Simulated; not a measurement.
Basis-set extrapolation for `C[Si](F)(F)F` (PBE0-D4/def2-TZVP geometry, frozen core). Multiplicity 1, RHF reference.

```
                      def2-TZVPP   def2-QZVPP
                 HF  -627.270338  -627.296606
    MP2 correlation    -1.036874    -1.131315
CCSD(T) correlation    -1.085790      not run
```

Energies in hartree. Use E(X) = E(∞) + A·exp(−7.88·√X) for Hartree–Fock and E(X) = E(∞) + B·X^(−2.97) for correlation, with X = 3 and 4, and add CCSD(T) minus MP2 of the smaller set to the MP2 limit.

What is the CCSD(T) energy at the basis-set limit?

HF limit: -627.296606 + (-0.026268) × 0.13774 = -627.30022. MP2 limit: -1.131315 + (-0.094441) × 0.74074 = -1.20127. Higher-order term: -1.085790 − (-1.036874) = -0.04892. Total: -628.55041 hartree, 5.29 eV below CCSD(T)/def2-TZVPP.

Wall-clock times of runs on this molecule (8 atoms): PBE0-D4/def2-TZVPP single point, 1.9 s; PBE0-D4/def2-TZVP vibrational analysis, 71 s. They ran on 2 threads (processor not recorded). The program was a development build.
